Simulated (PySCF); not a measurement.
NMR parameters of (OMe)3Zr-O-SiH3

(OMe)3Zr-O-SiH3, C3H12O4SiZr, point group C1.

Bonds: Zr1-O2, Zr1-O4, Zr1-O6, Zr1-O8, O2-C3, O4-C5, O6-C7, O8-Si9. C3 carries H10, H11, H12; C5 carries H13, H14, H15; C7 carries H16, H17, H18; Si9 carries H19, H20, H21.

GIAO calculations in PySCF 2.14.0 with density-fitted response routines on the PBE0-D3(BJ)/def2-SVP structure: isolated species, scalar relativity only through the core potential, equivalent atoms averaged; basis pcSseg-1 (def2-TZVP on Zr).

Q: Give the isotropic shieldings (ppm) with PBE0, wB97X-D.

A: 
```
                              atoms                        environment   PBE0  wB97X-D
                                Si9           silicon bonded to O, 3 H  393.7    395.6
                                 O8            oxygen bonded to Si, Zr  152.5    162.0
                           O2/O4/O6             oxygen bonded to C, Zr  156.8    168.7
                           C3/C5/C7            carbon bonded to O, 3 H  123.0    124.1
                        H19/H20/H21  hydrogen on a silicon bonded to O  26.35    26.57
H10/H11/H12/H13/H14/H15/H16/H17/H18   hydrogen on a carbon bonded to O  27.29    27.49
                 HOMO–LUMO gap (eV)                                  –   7.70    11.23
```

Q: And the chemical shifts, against references computed in the same way?

A: 
```tsv
atoms	nucleus, reference	PBE0	wB97X-D
Si9	²⁹Si, TMS	-41.7	-42.6
O8	¹⁷O, H2O	182.1	171.1
O2/O4/O6	¹⁷O, H2O	177.7	164.5
C3/C5/C7	¹³C, TMS	61.4	60.4
H19/H20/H21	¹H, TMS	4.92	4.81
H10/H11/H12/H13/H14/H15/H16/H17/H18	¹H, TMS	3.98	3.89
```

Q: Which part of the shielding of Si9 depends on the functional?

A: Diamagnetic: PBE0 879, wB97X-D 879 ppm; paramagnetic: PBE0 -485, wB97X-D -483 ppm. The diamagnetic part, set mainly by inner electrons, hardly moves; the paramagnetic part goes with low-lying magnetically allowed excitations and carries the spread.

Zr is described by an effective core potential, so it has no shielding of its own here; spin–orbit effects on the atoms bonded to it, which can be large, are absent, and the values of these neighbours are rough. Experimental scales use liquid or dissolved standards, which lie at an offset from isolated H2O (liquid H2O: subtract about 36 ppm).

Wall-clock times with 21 atoms in the input: wB97X-D/pcSseg-1 Zr:def2-TZVP NMR shielding, 92 s; PBE0/pcSseg-1 Zr:def2-TZVP NMR shielding, 1.8 min. They ran on one thread of Arm Neoverse V1. The times give a sense of scale, and aren't a controlled comparison. The hosts were shared with other jobs, which can slow a run.
